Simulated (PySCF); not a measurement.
Ag(CO)(NCS): computed shieldings and shifts

Ag(CO)(NCS), C2AgNOS.

Bonds: Ag1-C2 1.983 Å, Ag1-N4 1.975 Å, C2-O3 1.127 Å, N4-C5 1.189 Å, C5-S6 1.595 Å.

GIAO calculations in PySCF 2.14.0 with density-fitted response routines on the PBE0-D3(BJ)/def2-SVP structure: isolated species, scalar relativity only through the core potential, equivalent atoms averaged; basis pcSseg-1 (def2-TZVP on Ag).

Problem. Give the isotropic shieldings (ppm) with B3LYP, PBE0.

Solution. 
```csv
atoms,environment,B3LYP,PBE0
S6,sulfur bonded to C,756,767
O3,oxygen bonded to C,-60.2,-61.0
N4,"nitrogen bonded to C, Ag",109.9,115.8
C2,"carbon bonded to Ag, O",3.7,6.7
C5,"carbon bonded to N, S",28.3,33.3
HOMO–LUMO gap (eV),–,2.93,3.33
```

Problem. And the chemical shifts, against references computed in the same way?

Solution. 
```
atoms  nucleus, reference  B3LYP   PBE0
   S6            33S, CS2   -271   -271
   O3            17O, H2O  394.2  395.6
   N4            15N, NH3  153.6  149.9
   C2            13C, TMS  175.5  177.7
   C5            13C, TMS  150.9  151.1
```

Problem. Which part of the shielding of S6 depends on the functional?

Solution. Diamagnetic: B3LYP 1056, PBE0 1056 ppm; paramagnetic: B3LYP -300, PBE0 -289 ppm. The diamagnetic part, set mainly by inner electrons, hardly moves; the paramagnetic part goes with low-lying magnetically allowed excitations and carries the spread.

Ag is described by an effective core potential, so it has no shielding of its own here; spin–orbit effects on the atoms bonded to it, which can be large, are absent, and the values of these neighbours are rough. Unscaled 17O shifts of doubly bonded oxygen tend to come out too high, by tens of ppm or more. Experimental scales use liquid or dissolved standards, which lie at an offset from isolated NH3 (liquid NH3: subtract about 20 ppm) and H2O (liquid H2O: subtract about 36 ppm). Unscaled 15N shifts of sp2 nitrogen come out 20 to 40 ppm too high even then.

Wall time of the runs with 6 atoms in the input: B3LYP/pcSseg-1 Ag:def2-TZVP NMR shielding, 5.2 s; PBE0/pcSseg-1 Ag:def2-TZVP NMR shielding, 5.4 s. They ran on one thread (processor not recorded). The times give a sense of scale, and aren't a controlled comparison.
